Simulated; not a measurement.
## Nudged elastic band run: H9PW

Input file:

```yaml
crystal:
  periodic: [false, false, false]
  atoms:
    - { symbol: W, position_ang: [0.386694, -0.329986, 0.117926] }
    - { symbol: H, position_ang: [0.24562, -0.262351, 1.813031] }
    - { symbol: H, position_ang: [1.678256, 0.410686, -0.697654] }
    - { symbol: H, position_ang: [-0.07281, 0.963015, -0.817669] }
    - { symbol: H, position_ang: [-0.908392, 0.576773, 0.632205] }
    - { symbol: H, position_ang: [0.078913, -1.911274, -0.478154] }
    - { symbol: H, position_ang: [-1.037422, -0.443157, -0.723921] }
    - { symbol: P, position_ang: [1.798323, 2.214643, 1.625192] }
    - { symbol: H, position_ang: [2.433465, 0.947566, 1.807547] }
    - { symbol: H, position_ang: [2.502161, 2.510568, 0.421783] }
    - { symbol: H, position_ang: [0.602292, 1.713318, 0.958714] }
basis:
  gaussian: { orbitals: def2-SVP }
hamiltonian:
  xc: pbe0
  dispersion: d4
neb:
  order_check: false
  images: 7
  f_tol: 0.03
  max_iterations: 60
  final_atoms:
    - { symbol: W, position_ang: [0.36999493, 0.13753666, -0.7542894] }
    - { symbol: H, position_ang: [-0.28596979, 0.31945308, 3.75911148] }
    - { symbol: H, position_ang: [1.58808263, -0.65654695, 0.07068479] }
    - { symbol: H, position_ang: [-0.20784909, 1.63850966, -0.29797586] }
    - { symbol: H, position_ang: [-1.1098364, 0.18567069, 0.03563162] }
    - { symbol: H, position_ang: [-0.07952551, -1.13149925, 0.24751345] }
    - { symbol: H, position_ang: [0.3998844, -0.11760043, -2.48648536] }
    - { symbol: P, position_ang: [1.84431635, 1.47758082, 0.40224627] }
    - { symbol: H, position_ang: [3.22831375, 1.15755952, 0.42296756] }
    - { symbol: H, position_ang: [1.88646195, 2.87435984, 0.14639153] }
    - { symbol: H, position_ang: [0.07322678, 0.50477736, 3.11320392] }
  initial_path:
    images:
      - { positions_ang: [[0.386694, -0.329986, 0.117926], [0.24562, -0.262351, 1.813031], [1.678256, 0.410686, -0.697654], [-0.07281, 0.963015, -0.817669], [-0.908392, 0.576773, 0.632205], [0.078913, -1.911274, -0.478154], [-1.037422, -0.443157, -0.723921], [1.798323, 2.214643, 1.625192], [2.433465, 0.947566, 1.807547], [2.502161, 2.510568, 0.421783], [0.602292, 1.713318, 0.958714]] }
      - { positions_ang: [[0.28934994, -0.25082185, 0.09434296], [0.2096518, -0.20994235, 1.88241894], [1.68727901, 0.31804549, -0.53877456], [-0.06821416, 1.14864331, -0.59851141], [-1.11122214, 0.41588405, 0.50148474], [0.07145028, -1.86650227, -0.36155892], [-0.80043014, -0.32751826, -0.9664168], [1.79425855, 2.13616882, 1.42768295], [2.541138, 1.03117598, 1.7344556], [2.44519034, 2.53313089, 0.24183636], [0.64864851, 1.4615372, 1.24204013]] }
      - { positions_ang: [[0.19200587, -0.17165771, 0.07075993], [0.1736836, -0.15753371, 1.95180688], [1.69630203, 0.22540497, -0.37989512], [-0.06361831, 1.33427162, -0.37935381], [-1.31405228, 0.25499511, 0.37076447], [0.06398756, -1.82173054, -0.24496384], [-0.56343827, -0.21187953, -1.20891259], [1.79019411, 2.05769465, 1.23017389], [2.64881101, 1.11478595, 1.66136421], [2.38821968, 2.55569378, 0.06188973], [0.69500502, 1.2097564, 1.52536626]] }
      - { positions_ang: [[0.09466181, -0.09249356, 0.04717689], [0.13771539, -0.10512506, 2.02119482], [1.70532504, 0.13276446, -0.22101568], [-0.05902247, 1.51989993, -0.16019622], [-1.51688242, 0.09410616, 0.24004421], [0.05652484, -1.77695881, -0.12836876], [-0.32644641, -0.09624079, -1.45140839], [1.78612966, 1.97922047, 1.03266484], [2.75648401, 1.19839593, 1.58827281], [2.33124901, 2.57825667, -0.11805691], [0.74136153, 0.9579756, 1.80869238]] }
      - { positions_ang: [[-0.00268225, -0.01332942, 0.02359385], [0.10174719, -0.05271642, 2.09058276], [1.71434806, 0.04012394, -0.06213624], [-0.05442663, 1.70552824, 0.05896138], [-1.71971256, -0.06678278, 0.10932394], [0.04906212, -1.73218708, -0.01177368], [-0.08945454, 0.01939794, -1.69390418], [1.78206521, 1.9007463, 0.83515578], [2.86415701, 1.28200591, 1.51518141], [2.27427835, 2.60081957, -0.29800354], [0.78771803, 0.7061948, 2.09201851]] }
      - { positions_ang: [[0.09048704, 0.0243871, -0.17087696], [0.00481795, 0.04032596, 2.50771494], [1.6827817, -0.13404378, -0.02893098], [-0.09278224, 1.6887736, -0.03027293], [-1.56724352, -0.00366941, 0.09090086], [0.01691522, -1.58201512, 0.05304811], [0.03288019, -0.01485165, -1.89204948], [1.797628, 1.79495493, 0.7269284], [2.9551962, 1.25089431, 1.24212795], [2.17732425, 2.66920464, -0.18690477], [0.60909522, 0.65584044, 2.34731486]] }
      - { positions_ang: [[0.18365634, 0.06210362, -0.36534777], [-0.0921113, 0.13336833, 2.92484712], [1.65121535, -0.3082115, 0.00427428], [-0.13113786, 1.67201895, -0.11950724], [-1.41477448, 0.05944395, 0.07247778], [-0.01523169, -1.43184316, 0.11786989], [0.15521493, -0.04910124, -2.09019477], [1.81319078, 1.68916356, 0.61870103], [3.04623538, 1.21978271, 0.96907449], [2.08037015, 2.7375897, -0.075806], [0.43047241, 0.60548608, 2.60261121]] }
      - { positions_ang: [[0.27682563, 0.09982014, -0.55981858], [-0.18904055, 0.22641071, 3.3419793], [1.61964899, -0.48237923, 0.03747953], [-0.16949348, 1.6552643, -0.20874155], [-1.26230544, 0.12255732, 0.0540547], [-0.0473786, -1.2816712, 0.18269167], [0.27754966, -0.08335084, -2.28834006], [1.82875357, 1.58337219, 0.51047365], [3.13727456, 1.18867111, 0.69602103], [1.98341605, 2.80597477, 0.03529276], [0.2518496, 0.55513172, 2.85790757]] }
      - { positions_ang: [[0.36999493, 0.13753666, -0.7542894], [-0.28596979, 0.31945308, 3.75911148], [1.58808263, -0.65654695, 0.07068479], [-0.20784909, 1.63850966, -0.29797586], [-1.1098364, 0.18567069, 0.03563162], [-0.07952551, -1.13149925, 0.24751345], [0.3998844, -0.11760043, -2.48648536], [1.84431635, 1.47758082, 0.40224627], [3.22831375, 1.15755952, 0.42296756], [1.88646195, 2.87435984, 0.14639153], [0.07322678, 0.50477736, 3.11320392]] }
```

Run as:

```bash
$ dft run input.yaml --threads 2 --pin off --max-ram 3072MiB --backend cpu --events-out ev --progress --plain --runs-dir out
```

Output, in part (warnings, iteration lines):

```
NEB end point (image 0): max|allowed force component| = 1.935e-2 eV/Å (the criterion of neb.relax_end_points is 1.000e-2)
NEB end point (image 8): max|allowed force component| = 1.097e-2 eV/Å (the criterion of neb.relax_end_points is 1.000e-2)
NEB iter   1: max|band force component| = 1.023e1 eV/Å  barrier→ = 5.7265 eV  barrier← = 5.8955 eV  Δτ_max = 0.2000 Å  (310 SCF iters)
NEB iter   2: max|band force component| = 4.905e0 eV/Å  barrier→ = 3.6884 eV  barrier← = 3.8574 eV  Δτ_max = 0.2000 Å  (285 SCF iters)
NEB iter   3: max|band force component| = 2.461e0 eV/Å  barrier→ = 2.6083 eV  barrier← = 2.7773 eV  Δτ_max = 0.2000 Å  (265 SCF iters)
NEB iter   4: max|band force component| = 2.095e0 eV/Å  barrier→ = 1.9538 eV  barrier← = 2.1228 eV  Δτ_max = 0.2000 Å  (256 SCF iters)
NEB iter   5: max|band force component| = 1.732e0 eV/Å  barrier→ = 2.0738 eV  barrier← = 2.2428 eV  Δτ_max = 0.1977 Å  (253 SCF iters)
NEB iter   6: max|band force component| = 2.749e0 eV/Å  barrier→ = 1.6041 eV  barrier← = 1.7732 eV  Δτ_max = 0.0999 Å  (256 SCF iters)
NEB iter   7: max|band force component| = 1.839e0 eV/Å  barrier→ = 1.3300 eV  barrier← = 1.4991 eV  Δτ_max = 0.2000 Å  (235 SCF iters)
NEB iter   8: max|band force component| = 1.990e0 eV/Å  barrier→ = 0.8496 eV  barrier← = 1.0186 eV  Δτ_max = 0.1000 Å  (243 SCF iters)
NEB iter   9: max|band force component| = 1.612e0 eV/Å  barrier→ = 0.6277 eV  barrier← = 0.7968 eV  Δτ_max = 0.1016 Å  (225 SCF iters)
NEB iter  10: max|band force component| = 9.901e-1 eV/Å  barrier→ = 0.5501 eV  barrier← = 0.7191 eV  Δτ_max = 0.1013 Å  (223 SCF iters)
NEB iter  11: max|band force component| = 6.987e-1 eV/Å  barrier→ = 0.5064 eV  barrier← = 0.6754 eV  Δτ_max = 0.1022 Å  (228 SCF iters)
NEB iter  12: max|band force component| = 2.632e0 eV/Å  barrier→ = 0.4975 eV  barrier← = 0.6665 eV  Δτ_max = 0.0503 Å  (233 SCF iters)
NEB iter  13: max|band force component| = 8.187e-1 eV/Å  barrier→ = 0.4659 eV  barrier← = 0.6349 eV  Δτ_max = 0.1017 Å  (225 SCF iters)
NEB iter  14: max|band force component| = 7.700e-1 eV/Å  barrier→ = 0.3986 eV  barrier← = 0.5676 eV  Δτ_max = 0.1015 Å  (226 SCF iters)
NEB iter  15: max|band force component| = 9.858e-1 eV/Å  barrier→ = 0.3133 eV  barrier← = 0.4824 eV  Δτ_max = 0.1006 Å  (223 SCF iters)
NEB iter  16: max|band force component| = 1.205e0 eV/Å  barrier→ = 0.2606 eV  barrier← = 0.4296 eV  Δτ_max = 0.1008 Å  (223 SCF iters)
NEB iter  17: max|band force component| = 1.156e0 eV/Å  barrier→ = 0.2397 eV  barrier← = 0.4088 eV  Δτ_max = 0.1003 Å  (223 SCF iters)
NEB iter  18: max|band force component| = 9.341e-1 eV/Å  barrier→ = 0.2371 eV  barrier← = 0.4061 eV  Δτ_max = 0.2000 Å  (221 SCF iters)
NEB iter  19: max|band force component| = 6.983e-1 eV/Å  barrier→ = 0.1698 eV  barrier← = 0.3388 eV  Δτ_max = 0.2000 Å  (232 SCF iters)
NEB iter  20: max|band force component| = 7.424e-1 eV/Å  barrier→ = 0.3468 eV  barrier← = 0.5158 eV  Δτ_max = 0.2000 Å  (234 SCF iters)
NEB iter  21: max|band force component| = 7.499e-1 eV/Å  barrier→ = 0.5094 eV  barrier← = 0.6784 eV  Δτ_max = 0.2000 Å  (225 SCF iters)
NEB iter  22: max|band force component| = 5.783e-1 eV/Å  barrier→ = 0.6593 eV  barrier← = 0.8284 eV  Δτ_max = 0.2000 Å  (225 SCF iters)
NEB iter  23: max|band force component| = 5.491e-1 eV/Å  barrier→ = 0.7987 eV  barrier← = 0.9678 eV  Δτ_max = 0.2000 Å  (224 SCF iters)
NEB iter  24: max|band force component| = 8.841e-1 eV/Å  barrier→ = 0.9094 eV  barrier← = 1.0784 eV  Δτ_max = 0.1016 Å  (220 SCF iters)
NEB iter  25: max|band force component| = 1.050e0 eV/Å  barrier→ = 1.1089 eV  barrier← = 1.2779 eV  CI = image 2  Δτ_max = 0.2000 Å  (221 SCF iters)
NEB iter  26: max|band force component| = 7.302e-1 eV/Å  barrier→ = 1.3532 eV  barrier← = 1.5222 eV  CI = image 2  Δτ_max = 0.1999 Å  (227 SCF iters)
NEB iter  27: max|band force component| = 8.263e-1 eV/Å  barrier→ = 1.1862 eV  barrier← = 1.3552 eV  CI = image 2  Δτ_max = 0.2000 Å  (217 SCF iters)
NEB iter  28: max|band force component| = 6.518e-1 eV/Å  barrier→ = 0.9770 eV  barrier← = 1.1461 eV  CI = image 2  Δτ_max = 0.2000 Å  (225 SCF iters)
NEB iter  29: max|band force component| = 6.790e-1 eV/Å  barrier→ = 0.8503 eV  barrier← = 1.0193 eV  CI = image 2  Δτ_max = 0.2000 Å  (224 SCF iters)
NEB iter  30: max|band force component| = 6.305e-1 eV/Å  barrier→ = 0.8089 eV  barrier← = 0.9779 eV  CI = image 2  Δτ_max = 0.2000 Å  (233 SCF iters)
NEB iter  31: max|band force component| = 7.669e-1 eV/Å  barrier→ = 0.8649 eV  barrier← = 1.0339 eV  CI = image 2  Δτ_max = 0.1006 Å  (239 SCF iters)
NEB iter  32: max|band force component| = 7.935e-1 eV/Å  barrier→ = 0.8474 eV  barrier← = 1.0164 eV  CI = image 2  Δτ_max = 0.1006 Å  (223 SCF iters)
NEB iter  33: max|band force component| = 5.431e-1 eV/Å  barrier→ = 0.7551 eV  barrier← = 0.9241 eV  CI = image 2  Δτ_max = 0.1007 Å  (227 SCF iters)
NEB iter  34: max|band force component| = 3.609e-1 eV/Å  barrier→ = 0.7004 eV  barrier← = 0.8694 eV  CI = image 2  Δτ_max = 0.2000 Å  (226 SCF iters)
NEB iter  35: max|band force component| = 5.246e-1 eV/Å  barrier→ = 0.5837 eV  barrier← = 0.7527 eV  CI = image 2  Δτ_max = 0.1008 Å  (227 SCF iters)
NEB iter  36: max|band force component| = 6.061e-1 eV/Å  barrier→ = 0.5126 eV  barrier← = 0.6816 eV  CI = image 2  Δτ_max = 0.1004 Å  (226 SCF iters)
NEB iter  37: max|band force component| = 5.662e-1 eV/Å  barrier→ = 0.4417 eV  barrier← = 0.6108 eV  CI = image 2  Δτ_max = 0.2000 Å  (222 SCF iters)
NEB iter  38: max|band force component| = 5.339e-1 eV/Å  barrier→ = 0.3295 eV  barrier← = 0.4985 eV  CI = image 2  Δτ_max = 0.2000 Å  (229 SCF iters)
NEB iter  39: max|band force component| = 6.717e-1 eV/Å  barrier→ = 0.3034 eV  barrier← = 0.4724 eV  CI = image 2  Δτ_max = 0.1008 Å  (232 SCF iters)
NEB iter  40: max|band force component| = 5.967e-1 eV/Å  barrier→ = 0.2341 eV  barrier← = 0.4031 eV  CI = image 2  Δτ_max = 0.1005 Å  (222 SCF iters)
NEB iter  41: max|band force component| = 5.977e-1 eV/Å  barrier→ = 0.2545 eV  barrier← = 0.4235 eV  CI = image 2  Δτ_max = 0.1006 Å  (221 SCF iters)
NEB iter  42: max|band force component| = 2.583e-1 eV/Å  barrier→ = 0.2365 eV  barrier← = 0.4055 eV  CI = image 2  Δτ_max = 0.2000 Å  (219 SCF iters)
NEB iter  43: max|band force component| = 4.254e-1 eV/Å  barrier→ = 0.2530 eV  barrier← = 0.4220 eV  CI = image 2  Δτ_max = 0.1018 Å  (221 SCF iters)
NEB iter  44: max|band force component| = 3.096e-1 eV/Å  barrier→ = 0.2653 eV  barrier← = 0.4343 eV  CI = image 2  Δτ_max = 0.1012 Å  (217 SCF iters)
NEB iter  45: max|band force component| = 3.161e-1 eV/Å  barrier→ = 0.2561 eV  barrier← = 0.4251 eV  CI = image 2  Δτ_max = 0.0505 Å  (217 SCF iters)
NEB iter  46: max|band force component| = 2.109e-1 eV/Å  barrier→ = 0.2417 eV  barrier← = 0.4107 eV  CI = image 2  Δτ_max = 0.0509 Å  (217 SCF iters)
NEB iter  47: max|band force component| = 2.116e-1 eV/Å  barrier→ = 0.2433 eV  barrier← = 0.4124 eV  CI = image 2  Δτ_max = 0.0996 Å  (219 SCF iters)
NEB iter  48: max|band force component| = 2.844e-1 eV/Å  barrier→ = 0.2355 eV  barrier← = 0.4045 eV  CI = image 2  Δτ_max = 0.1014 Å  (218 SCF iters)
NEB iter  49: max|band force component| = 2.623e-1 eV/Å  barrier→ = 0.2266 eV  barrier← = 0.3957 eV  CI = image 2  Δτ_max = 0.1998 Å  (220 SCF iters)
NEB iter  50: max|band force component| = 3.437e-1 eV/Å  barrier→ = 0.2213 eV  barrier← = 0.3904 eV  CI = image 2  Δτ_max = 0.1003 Å  (225 SCF iters)
NEB iter  51: max|band force component| = 2.157e-1 eV/Å  barrier→ = 0.2132 eV  barrier← = 0.3822 eV  CI = image 2  Δτ_max = 0.1006 Å  (213 SCF iters)
NEB iter  52: max|band force component| = 8.732e-2 eV/Å  barrier→ = 0.2041 eV  barrier← = 0.3731 eV  CI = image 2  Δτ_max = 0.1987 Å  (219 SCF iters)
NEB iter  53: max|band force component| = 2.572e-1 eV/Å  barrier→ = 0.1980 eV  barrier← = 0.3671 eV  CI = image 2  Δτ_max = 0.0996 Å  (222 SCF iters)
NEB iter  54: max|band force component| = 2.746e-1 eV/Å  barrier→ = 0.1964 eV  barrier← = 0.3654 eV  CI = image 2  Δτ_max = 0.0500 Å  (222 SCF iters)
NEB iter  55: max|band force component| = 1.185e-1 eV/Å  barrier→ = 0.1960 eV  barrier← = 0.3650 eV  CI = image 2  Δτ_max = 0.1003 Å  (223 SCF iters)
NEB iter  56: max|band force component| = 1.426e-1 eV/Å  barrier→ = 0.1957 eV  barrier← = 0.3647 eV  CI = image 2  Δτ_max = 0.1008 Å  (223 SCF iters)
NEB iter  57: max|band force component| = 1.581e-1 eV/Å  barrier→ = 0.1956 eV  barrier← = 0.3647 eV  CI = image 2  Δτ_max = 0.0499 Å  (227 SCF iters)
NEB iter  58: max|band force component| = 1.637e-1 eV/Å  barrier→ = 0.1955 eV  barrier← = 0.3645 eV  CI = image 2  Δτ_max = 0.0996 Å  (207 SCF iters)
NEB iter  59: max|band force component| = 1.783e-1 eV/Å  barrier→ = 0.1952 eV  barrier← = 0.3642 eV  CI = image 2  Δτ_max = 0.1972 Å  (213 SCF iters)
NEB iter  60: max|band force component| = 1.768e-1 eV/Å  barrier→ = 0.1949 eV  barrier← = 0.3639 eV  CI = image 2  Δτ_max = 0.2000 Å  (218 SCF iters)
Error: NEB band did not converge after 60 iterations: max|band force component| = 1.77e-1 eV/Å (threshold 3.0e-2); raise `neb.max_iterations` in a new run, which can start from the last band evaluated (`neb.initial_path`, with `crystal.atoms` and `neb.final_atoms` set to its first and last images), …
```

The run ended unconverged. The band didn't meet its force threshold, so its energies are provisional: the largest band force was still 0.18 eV/Å, and over the last iterations the top stayed at 0.20 eV. Neighbouring images lie up to 4.1 Å apart, so the band is torn or far too coarse. Inner images lie below an end point, which means an intermediate or an end that isn't the lowest structure nearby. The orbitals stay closed-shell, which can raise the energy where a bond breaks towards radicals; this wasn't checked here.

Final band (atoms are numbered from 1 in the order of the input):

```json
{"image": "0", "path coordinate (Å)": "0.00", "energy (kcal/mol)": "0.0", "W1–H2 (Å)": "1.70", "P8–H11 (Å)": "1.46", "W1–P8 (Å)": "3.28"}
{"image": "1", "path coordinate (Å)": "3.77", "energy (kcal/mol)": "-1.2", "W1–H2 (Å)": "1.70", "P8–H11 (Å)": "1.45", "W1–P8 (Å)": "3.35"}
{"image": "2", "path coordinate (Å)": "7.51", "energy (kcal/mol)": "4.5", "W1–H2 (Å)": "1.73", "P8–H11 (Å)": "1.70", "W1–P8 (Å)": "2.67"}
{"image": "3", "path coordinate (Å)": "11.52", "energy (kcal/mol)": "-16.7", "W1–H2 (Å)": "2.01", "P8–H11 (Å)": "2.91", "W1–P8 (Å)": "2.36"}
{"image": "4", "path coordinate (Å)": "15.53", "energy (kcal/mol)": "-4.9", "W1–H2 (Å)": "1.68", "P8–H11 (Å)": "3.60", "W1–P8 (Å)": "2.48"}
{"image": "5", "path coordinate (Å)": "19.54", "energy (kcal/mol)": "-8.6", "W1–H2 (Å)": "1.93", "P8–H11 (Å)": "3.07", "W1–P8 (Å)": "2.33"}
{"image": "6", "path coordinate (Å)": "23.57", "energy (kcal/mol)": "-2.2", "W1–H2 (Å)": "2.00", "P8–H11 (Å)": "3.07", "W1–P8 (Å)": "2.44"}
{"image": "7", "path coordinate (Å)": "27.61", "energy (kcal/mol)": "-3.4", "W1–H2 (Å)": "2.45", "P8–H11 (Å)": "2.92", "W1–P8 (Å)": "2.40"}
{"image": "8", "path coordinate (Å)": "31.66", "energy (kcal/mol)": "-3.9", "W1–H2 (Å)": "4.56", "P8–H11 (Å)": "3.38", "W1–P8 (Å)": "2.30"}
```

Run time: 18 min on 2 threads of Arm Neoverse V1, on a shared host, peak memory 0.19 GiB.
